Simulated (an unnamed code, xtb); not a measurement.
One start relaxed at several levels (xtb for GFN2-xTB, else the unnamed code in def2-TZVP; the unnamed code runs restricted): CH8NSi2 (charge +1), drawn as C[SiH2]N[SiH2+].

```xyz
12

N      0.5974    -0.9593     0.1523
Si    -0.4315     0.4943    -0.0292
C      0.0583     1.4083    -1.5807
Si     0.1087    -1.7653     1.6735
H      1.5755    -0.6208     0.2918
H     -0.2518     1.3824     1.1298
H     -1.8433     0.0941    -0.1316
H      1.1218     1.7150    -1.5085
H     -0.5797     2.3085    -1.6959
H     -0.0767     0.7440    -2.4589
H     -1.3156    -2.0691     1.8794
H      1.0369    -2.7320     2.2780
```
Charge +1, spin multiplicity 1.

Bonds are judged by distance (1.2 times the sum of covalent radii, 1.32 for bridging hydrogen, 1.5 where pieces are held stiffly; atoms across a flat four-ring of two O, N, S or halogen bridges, and doubly bridged s-block atoms, are not joined).

```csv
level,first stationary point,lowering from it (kcal/mol),final structure,point group,C–Si bonds (Å),N–Si bonds (Å),C–H bonds (Å),lowest mode (cm⁻¹),"rough cost (core-s, shared machine)"
GFN2-xTB,minimum,0.0,same bonds,C1,1.887,1.661 to 1.866,1.087 to 1.089,23,-
PBE-D3(BJ),minimum,0.0,same bonds,C1,1.853,1.650 to 1.840,1.099 to 1.101,74,400
```

PBE-D3(BJ): Another start of this set ends 0.59 kcal/mol lower at this level (C[SiH2][SiH]=[NH2+]; C1).
